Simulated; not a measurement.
Values are calculated unless marked as measured or tabulated.
The bohrium ion Bh15+, 92 electrons, occupied as [Rn] 5f6 (the NIST ground configuration). Level of theory: non-relativistic Kohn-Sham, LDA (Slater exchange, Perdew-Wang correlation), spin-unpolarised, spherical densities, point nucleus; relativity is left out, which matters for an element this heavy (a radial shooting solver on a logarithmic mesh with Libxc functionals).

Unscreened Slater integrals over Kohn-Sham orbitals (cm^-1).

F0(6p,6p): 171640
F2(6p,6p): 94791
F0(6p,6s): 175320
G1(6p,6s): 122770
F0(6p,5f): 201290
F2(6p,5f): 79565
G2(6p,5f): 28166
G4(6p,5f): 24987
F0(6p,5d): 205380
F2(6p,5d): 74167
G1(6p,5d): 18789
G3(6p,5d): 19558
F0(6s,6s): 179370
F0(6s,5f): 208230
G3(6s,5f): 30701
F0(6s,5d): 212720
G2(6s,5d): 22574
F0(5f,5f): 283810
F2(5f,5f): 147230
F4(5f,5f): 99509
F6(5f,5f): 74559
F0(5f,5d): 297430
F2(5f,5d): 154490
F4(5f,5d): 104800
G1(5f,5d): 191870
G3(5f,5d): 122460
G5(5f,5d): 88996
F0(5d,5d): 313740
F2(5d,5d): 166490
F4(5d,5d): 114680

Derived for the open shells (J is the average intra-shell exchange parameter used in DFT+U). 5f: F4/F2 = 0.676, F6/F2 = 0.506, J = (286 F2 + 195 F4 + 250 F6)/6435 = 12460 cm^-1.

The run behind this took 0.19 s on one thread (processor not recorded).
